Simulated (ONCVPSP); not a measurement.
# Cutoff test, O, ONCV

| Item | Value |
| --- | --- |
| Element | O (Z = 8) |
| Generator | ONCVPSP 4.0.1 |
| Type | optimised norm-conserving Vanderbilt (ONCV) |
| Functional | PBE |
| Relativity | scalar-relativistic |
| Frozen core | [He] |
| Valence charge | 6 |
| Reference configuration | 2s2 2p3 (charge +1) |
| Partial waves | 2s: rc 0.70 bohr, ncon 4, nbas 7, qcut 8.8 1/bohr, 1 projector; 2p: rc 1.76 bohr, ncon 4, nbas 8, qcut 6.6 1/bohr, 2 projectors, debl 0.7 Ha |
| Local potential | polynomial inside 0.46 bohr (lpopt 1, dvloc0 0 Ha) |
| Core correction | Teter function, fcfact 3.75, rcfact 1.4 |

In the p channel the program set the typed energies aside and used -0.899, 0.250 Ha.

**Question.** For each optimised wave give the share of its norm inside rc, the residual kinetic energy above qcut (Ha) and the cutoffs (Ha) for errors of 10, 1, 0.1 and 0.01 mHa per electron.

**Answer.**

| wave | norm inside rc | residual KE | 10 mHa | 1 mHa | 0.1 mHa | 0.01 mHa |
| --- | --- | --- | --- | --- | --- | --- |
| 2s | 0.203 | 1.8e-03 | 29.3 | 42.6 | 102.4 | 182.9 |
| 2p | 0.874 | 1.2e-04 | 15.4 | 18.8 | 23.8 | 63.7 |
| p projector 2 | 0.145 | 2.6e-04 | 15.4 | 19.5 | 28.4 | 73.6 |

The occupied waves need 43 Ha and 102 Ha for 1 and 0.1 mHa. Its largest configuration-test error is +4599 meV.

The ONCVPSP run behind this needed 1.7 s of wall time on one thread (processor not recorded).
